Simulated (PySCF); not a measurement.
Computed structure and properties of AcSF

System: AcSF (singlet); start: template (Cs). Method: PySCF 2.14.0, RKS PBE0, Ac Stuttgart RSC 1997 with ECP60, S def2-SVP, F def2-SVP; non-relativistic Hamiltonian with scalar-relativistic core potentials where named; density fitting; no spin-orbit coupling.

Input of the relaxation:

```python
mol = gto.M(atom='''
Ac    -0.12332     0.00000    -0.17955
S      2.15708     0.00000     0.84095
F     -2.15642     0.00000     0.73035''',
    basis={'Ac': 'Stuttgart RSC 1997', 'S': 'def2-SVP', 'F': 'def2-SVP'},
    ecp={'Ac': 'Stuttgart RSC 1997'},
    charge=0, spin=0)
mf = dft.RKS(mol, xc='PBE0')
mf.grids.atom_grid = (50, 194)  # f atoms: unpruned, at least (60, 302)
mf = mf.density_fit()  # fitting sets: Ac AutoAux, S def2-universal-JKFIT, F def2-universal-JKFIT
mf.conv_tol = 1e-08; mf.max_cycle = 55
mf.kernel(dm0)  # dm0: converged density of the start geometry
# quasi-Newton relaxation in Cartesian coordinates to a largest gradient under 0.00045 Eh/bohr, steps kept in the point group
```

Run from Python with OMP_NUM_THREADS=2; the lines above give its settings. Where DIIS fails, smearing, a level shift and second-order steps follow.
It took 35 s on 2 threads of Intel(R) Xeon(R) Platinum 8488C (Sapphire Rapids), on a shared host, from the converged density of the start.

Course of the relaxation:

```json
{"step": "0", "energy above end (eV)": "0.1580", "largest force component within the symmetry (eV/Å)": "0.927"}
{"step": "1", "energy above end (eV)": "0.0910", "largest force component within the symmetry (eV/Å)": "0.488"}
{"step": "2", "energy above end (eV)": "0.0159", "largest force component within the symmetry (eV/Å)": "0.504"}
{"step": "3", "energy above end (eV)": "0.0048", "largest force component within the symmetry (eV/Å)": "0.292"}
{"step": "4", "energy above end (eV)": "0.0001", "largest force component within the symmetry (eV/Å)": "0.063"}
{"step": "5", "energy above end (eV)": "0.0000", "largest force component within the symmetry (eV/Å)": "0.014"}
{"step": "6", "energy above end (eV)": "0.0000", "largest force component within the symmetry (eV/Å)": "0.003"}
```

Relaxed geometry (Cs):

```xyz
3

Ac   -0.1563    0.0000   -0.4148
S     1.9446    0.0000    0.9517
F    -1.9110    0.0000    0.8548
```

| contact | Å |
| --- | --- |
| Ac1–S2 (S) | 2.506 |
| Ac1–F3 (F) | 2.166 |

On the finer grid (75, 302):

```
HOMO                                                          : -5.65 eV
LUMO                                                          : -2.47 eV
Dipole about the centre of mass                               : 9.10 D
Set of Mulliken populations of Ac1 outside the core potential : s 4.26, p 12.13, d 11.48, f 0.39
D3(BJ) dispersion energy (not in the energies)                : -0.070 eV
```

```csv
atom,Mulliken (e),Löwdin (e),spin (e)
Ac1,0.73,0.16,0.00
S2,-0.32,0.08,0.00
F3,-0.42,-0.24,0.00
```

On the grid (50, 194), as all that follows. Harmonic modes: a minimum; lowest 108 cm⁻¹ (negative: unstable), highest 533 cm⁻¹, zero-point energy 0.065 eV.

Rigid scan of S along the line from its metal:

```tsv
distance to S2 (Å)	energy (eV)
2.21	1.142
2.31	0.447
2.41	0.099
2.51	0.000
2.61	0.077
2.71	0.279
2.81	0.562
2.96	1.078
```

Taking off one F (charge -1, singlet; the rest: singlet) in vacuum, both parts rigid, costs 11.00 eV; the small basis without counterpoise inflates it. Most of it is the attraction of opposite charges; other ways to part are cheaper, and one spin state was tried for the rest.

Rigid scan of F along the line from its metal:

(distance to F3 (Å), energy (eV)): (1.87, 1.259), (1.97, 0.483), (2.07, 0.105), (2.17, 0.000), (2.27, 0.080), (2.37, 0.280), (2.57, 0.869), (2.87, 1.880), (3.27, 3.104), (3.77, 4.281)

One start shape was tried, so this needn't be the lowest isomer.
